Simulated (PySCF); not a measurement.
## A fit for the 17O shielding

GIAO PBE0/pcSseg-1 on GFN2-xTB geometries (PySCF, gas phase, non-relativistic):

```tsv
SMILES	Hirshfeld charge (e) of O	σ(O) (ppm)
CCC1=C[SiH2]CCO1	-0.100	189.9
CCC1=C[SiH2]C=C[SiH2]O1	-0.186	212.7
CNCC1=C[SiH2]C=CO1	-0.075	117.3
NCCC1=C[SiH2]C=CO1	-0.070	118.8
CCC1=C[Si@H](C)C=CO1	-0.070	118.2
CCC1=C[SiH2]C=COC1	-0.100	184.1
CCC1=C[Si@H](F)C=CO1	-0.061	106.7
CCC1=C[SiH2]C=CO1	-0.069	120.3
```

Task: Fit σ(O) as a line in the Hirshfeld charge of O. How well does it hold?

Result: σ = 64.6 − 891.1 x, with x in e; correlation -0.87, rms deviation 19.6 ppm, largest 36.2 ppm at `CCC1=C[SiH2]CCO1`. A charge says how many electrons sit at the atom, not how easily they circulate, so such a line holds only within like compounds.

Task: A further member, `CCC1=C(SC)[SiH2]C=CO1`, has x = -0.067. What does the line predict, and what does the calculation give?

Result: The line gives 124.3 ppm; the calculation 111.2 ppm, a difference of -13.1 ppm, within the usual scatter of the fit.

Timing: 9 timed runs behind this (PBE0/pcSseg-1 NMR shielding; inputs of 18 to 22 atoms) took 29 to 92 s of wall time each (median 40 s), on one thread of Intel Xeon 6975P-C or Intel Xeon at 2.7 GHz. The hosts were shared with other jobs, which can slow a run.
